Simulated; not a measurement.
IRb (SMILES [Rb][I]), singlet, geometry from GFN2-xTB (such geometries of metal compounds can be far from the true shape) (all electrons, no relativity), atoms displaced at random by about 0.05 Å a coordinate.

The input:
Input:
```yaml
crystal:
  periodic: [false, false, false]
  atoms:
    - {symbol: Rb, position_ang: [0.03922489, 0.02084990, -1.93371617]}
    - {symbol: I, position_ang: [0.04905878, 0.00540476, 1.29109425]}
basis:
  gaussian:
    orbitals: STO-3G
hamiltonian:
  xc: b3lyp
relax: {}
```

Task: What does this run give for the total energy at the end of the optimisation, Mulliken (on the basis functions themselves) charges in atom order?

Result: 
The total energy at the end of the optimisation comes out as -9762.007736 Ha and the Mulliken (on the basis functions themselves) charges in atom order is Rb1 0.63, I2 -0.63.
